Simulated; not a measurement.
Species: Cf84+. Configuration: [Ne] 3s2 3p2. All-electron calculation, non-relativistic Kohn-Sham, LB94 model potential, spin-polarised, spherical densities, point nucleus; open shells are filled with parallel spins first (spin-orbit coupling, left out, can overturn this in heavy ions); relativity is left out, which matters for an element this heavy. Program: a radial shooting solver on a logarithmic mesh with Libxc functionals.

Unscreened Slater integrals over Kohn-Sham orbitals (cm^-1). They are taken over the spin-up orbitals.

integral     value
F0(3p,3p)  1422600
F2(3p,3p)   714630
F0(3p,3s)  1371800
G1(3p,3s)   861430
F0(3p,2p)  1868100
F2(3p,2p)   498620
G0(3p,2p)   193290
G2(3p,2p)   217790
F0(3p,2s)  1796700
G1(3p,2s)   160570
F0(3s,3s)  1331500
F0(3s,2p)  1741900
G1(3s,2p)   184970
F0(3s,2s)  1693400
G0(3s,2s)   146310
F0(2p,2p)  3728700
F2(2p,2p)  1794600
F0(2p,2s)  3349100
G1(2p,2s)  1847000
F0(2s,2s)  3117200

Derived for the open shells (J is the average intra-shell exchange parameter used in DFT+U). 3p: J = F2/5 = 142900 cm^-1.

The run behind this took 0.11 s on one thread (processor not recorded).
